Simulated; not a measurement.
Cost and result up the ladder for CuCp(PH3) (C5H8CuP) (15 atoms). Total charge 0; singlet. Geometry: r2SCAN-D4/def2-SVP.

```xyz
15

Cu   -0.078   -0.456    0.228
C     0.785    1.552    0.399
C    -0.620    1.667    0.168
C    -0.908    1.076   -1.101
C     0.319    0.596   -1.653
C     1.366    0.891   -0.726
H     1.324    1.926    1.271
H    -1.342    2.145    0.831
H    -1.888    1.024   -1.576
H     0.440    0.113   -2.624
H     2.425    0.671   -0.864
P    -0.378   -2.316    1.167
H    -1.012   -3.392    0.478
H    -1.159   -2.420    2.355
H     0.726   -3.079    1.649
```

Hardware A = 2 threads of AMD EPYC 7R13 on a shared host; B = 2 threads of AMD EPYC 7R13 on a shared host and a share (18 GiB) of an NVIDIA H100 80GB HBM3. Times are rough, and most runs start from the orbitals of an earlier one. ωB97X-V/def2-TZVPD serves as the yardstick here, not as an exact answer. Differences are given only for rows in sets of like size (and for xTB, whose basis is part of the method), since another set adds its own error. Binding counts from free atoms at the same level (Cu doublet, C triplet, H doublet, P quartet; other spins of the atoms weren't run), without zero-point energy or a counterpoise term.

The 6-31G sets use Cartesian d functions. LC-ωPBE has ω = 0.4 bohr⁻¹. B3LYP takes the VWN-RPA correlation. Correlated methods freeze 19 core orbitals. The rows differ in basis, and correlated rows in double-zeta sets carry the largest basis error.

Correlated methods converge slowly with the basis, most of all in double-zeta sets.

| level | functions | binding energy per atom (eV) | difference from ωB97X-V/def2-TZVPD (eV) |
| --- | --- | --- | --- |
| PBE0-D4/def2-TZVP [B] | 285 | 4.16 | 0.02 |
| LC-ωPBE/def2-TZVP [B] | 285 | 4.13 | -0.01 |
| ωB97X-V/def2-TZVP [B] | 285 | 4.14 | 0.00 |
| PBE0-D4/def2-SVP [A] | 159 | 4.23 | – |
| MP2/def2-TZVP [B] | 285 | 4.08 | -0.05 |
| PBE0-D4/def2-TZVPD [B] | 348 | 4.17 | 0.03 |
| r2SCANh-D4/def2-TZVP [B] | 285 | 4.14 | 0.00 |
| CCSD(T)/def2-SVP [B] | 159 | 3.94 | – |
| PBE-D4/def2-TZVPD [B] | 348 | 4.25 | 0.11 |
| B3LYP-D4/6-31G [A] | 103 | 4.07 | – |
| r2SCAN-D4/def2-TZVP (with forces) [B] | 285 | 4.17 | 0.03 |
| PBE-D4/def2-SVP [A] | 159 | 4.32 | – |
| PBE-D4/def2-TZVP [B] | 285 | 4.25 | 0.11 |
| ωB97X-V/def2-TZVPD [B] | 348 | 4.14 | 0.00 |

Question: Estimate how long each takes.

Answer: B3LYP-D4/6-31G [A] 2.9 s; PBE-D4/def2-SVP [A] 3.2 s; PBE-D4/def2-TZVPD [B] 4.5 s; PBE0-D4/def2-SVP [A] 4.7 s; ωB97X-V/def2-TZVPD [B] 6 s; PBE0-D4/def2-TZVPD [B] 6 s; PBE0-D4/def2-TZVP [B] 6 s; r2SCAN-D4/def2-TZVP (with forces) [B] 6.5 s; PBE-D4/def2-TZVP [B] 6.5 s; r2SCANh-D4/def2-TZVP [B] 8.5 s; ωB97X-V/def2-TZVP [B] 8.5 s; MP2/def2-TZVP [B] 9 s; LC-ωPBE/def2-TZVP [B] 9 s; CCSD(T)/def2-SVP [B] 12 s. On shared hardware such times vary by a factor of up to 3.
